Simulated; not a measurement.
All-electron atom: Ac3+ in [Xe] 4f14 5d10 6s1.5 6p6 7s0.5 (fractional occupations, a model configuration). Calculated with a radial shooting solver on a logarithmic mesh with Libxc functionals: scalar-relativistic Kohn-Sham, PW91, spin-polarised, spherical densities, finite nucleus; open shells are filled with parallel spins first (spin-orbit coupling, left out, can overturn this in heavy ions); Fermi nuclear charge, rms radius 5.6697 fm.

Radial electron density D(r) = 4 pi r^2 rho(r):

r (bohr)   D(r) (e/bohr)  spin D(r)
0.00066            10.45    0.00118
0.0009017          16.14    0.00181
0.001232           24.48    0.00270
0.001683           36.29    0.00393
0.002299           52.19    0.00548
0.003141           72.03    0.00719
0.004291           94.05    0.00864
0.005862           114.1    0.00905
0.008009           126.0    0.00748
0.01094            125.2    0.00376
0.01495            115.6   0.000188
0.02042            113.7    0.00205
0.0279             135.9     0.0123
0.03842            168.2     0.0201
0.05249            166.3    0.00808
0.0717             138.9   -0.00129
0.09796            149.6     0.0290
0.1338             162.6     0.0271
0.1828             113.9    0.00196
0.2498             104.3     0.0701
0.3412             112.3     0.0108
0.4662             62.01     0.0800
0.6369             37.00      0.135
0.8701             27.73   -0.00718
1.189              13.48      0.410
1.637              7.565      0.449
2.236              3.584      0.194
3.055             0.8989      0.229
4.174             0.1755      0.132
5.702            0.02255     0.0220
7.79           0.0006753   0.000674

D(r) has 4 maxima, at r = 0.00918, 0.0444, 0.124, 0.308 bohr, and minima at 0.0183, 0.0783, 0.220 bohr, inside which lie 1.86, 10.86, 30.07 electrons.

Run time: the run behind this took 0.42 s of wall time on one thread (processor not recorded).
